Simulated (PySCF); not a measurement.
Compound: Cu(NCMe)(SH), C₂H₄CuNS (singlet state).
Cartesian coordinates in Å at the PBE0-D3(BJ)/def2-SVP level; atoms count from 1:
```xyz
9
C2H4CuNS angstrom
Cu     0.143    0.034   -2.165
N      0.135    0.030   -0.303
C      0.136    0.041    0.853
C      0.138    0.057    2.300
H      1.045    0.558    2.667
H      0.115   -0.972    2.688
H     -0.745    0.598    2.671
S      0.196    0.073   -4.307
H     -1.030   -0.487   -4.427
```

Computed with PySCF, delta-SCF UKS SCAN, pcX-2 on the ionised atom (unc-x2c-TZVPall on a metal), pcseg-1 elsewhere, spin-free X2C. Each 1s hole has a ground state of its own, since the core basis sits on the ionised atom alone.

```json
{"ionised atom": "C4", "basis functions": "142", "E(ionised) (Eh)": "-2173.76222", "binding energy (eV)": "293.301"}
{"ionised atom": "S8", "basis functions": "153", "E(ionised) (Eh)": "-2093.71641", "binding energy (eV)": "2475.020"}
```

**Question.** Fill in the total energy of each ground state.

**Answer.** With binding energy = E(ionised) − E(ground) and 27.2114 eV a hartree:

```tsv
atom	binding energy (Eh)	E(ground) (Eh)
C4	10.7786	-2184.5408
S8	90.9553	-2184.6717
```

**Question.** How much do the ground-state energies differ, and what would follow from using one of them for all holes?

**Answer.** They run from -2184.6717 Eh (core basis on S8) to -2184.5408 Eh (on C4), 0.1309 Eh or 3.56 eV apart, for one and the same state in different bases and grids. Pairing the ion of C4 with the ground state of S8 would put its binding energy 3.56 eV too high.

Only 1s holes are shown. Geometry: PBE0-D3(BJ)/def2-SVP; no solvent, vibrations or thermal averaging. Metal 2p energies of this one-determinant scheme are less reliable than its 1s energies.

On Arm Neoverse V1, one thread, no GPU, on a shared host, this took 44 s and 0.52 GiB of memory at its peak.
